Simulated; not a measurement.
The numbers below are computed, except where a source is named.
The praseodymium ion Pr2+, configuration [Xe] 4f3.

Level of theory: Dirac Kohn-Sham, PBE, spin-unpolarised, spherical densities, point nucleus; open shells fill j = l - 1/2 first (a radial shooting solver on a logarithmic mesh with Libxc functionals).

Energy parts (eV):
| part | energy |
|---|---|
| total | -251488.51 |
| kinetic | 270527.52 |
| electron-nucleus | -612981.18 |
| Hartree | 96853.99 |
| exchange-correlation | -5888.84 |

Orbitals (lengths in bohr, moments of r in powers of bohr):
| orbital | occ. | eigenvalue (eV) | <r^2> | small-component weight |
|---|---|---|---|---|
| 1s1/2 | 2 | -41792.34 | 0.0007895 | 4.78e-02 |
| 2s1/2 | 2 | -6730.791 | 0.01247 | 1.04e-02 |
| 2p1/2 | 2 | -6361.614 | 0.009131 | 1.04e-02 |
| 2p3/2 | 4 | -5879.357 | 0.01039 | 9.80e-03 |
| 3s1/2 | 2 | -1461.751 | 0.08465 | 3.21e-03 |
| 3p1/2 | 2 | -1304.831 | 0.07961 | 3.15e-03 |
| 3p3/2 | 4 | -1209.281 | 0.08705 | 2.97e-03 |
| 3d3/2 | 4 | -935.6638 | 0.07094 | 2.85e-03 |
| 3d5/2 | 6 | -915.0708 | 0.07304 | 2.80e-03 |
| 4s1/2 | 2 | -300.5198 | 0.4375 | 9.91e-04 |
| 4p1/2 | 2 | -241.8187 | 0.4667 | 9.23e-04 |
| 4p3/2 | 4 | -221.2722 | 0.5080 | 8.63e-04 |
| 4d3/2 | 4 | -124.9557 | 0.6052 | 7.13e-04 |
| 4d5/2 | 6 | -121.3533 | 0.6221 | 6.97e-04 |
| 4f5/2 | 3 | -13.9303 | 1.769 | 3.40e-04 |
| 4f7/2 | 0 | -13.5845 | 1.827 | 3.34e-04 |
| 5s1/2 | 2 | -51.6599 | 2.551 | 2.10e-04 |
| 5p1/2 | 2 | -36.0520 | 3.253 | 1.66e-04 |
| 5p3/2 | 4 | -33.2412 | 3.583 | 1.51e-04 |

The highest occupied level is 4f5/2 at -13.930 eV. The density falls to 0.001 e/bohr^3 at r = 3.64 bohr. Summed over all electrons, <r^2> = 42.73 bohr^2, which gives a Langevin (diamagnetic) susceptibility term of -33.8 x 10^-6 cm^3/mol.

Run time: the calculation behind this took 0.17 s of wall time on one thread (processor not recorded).
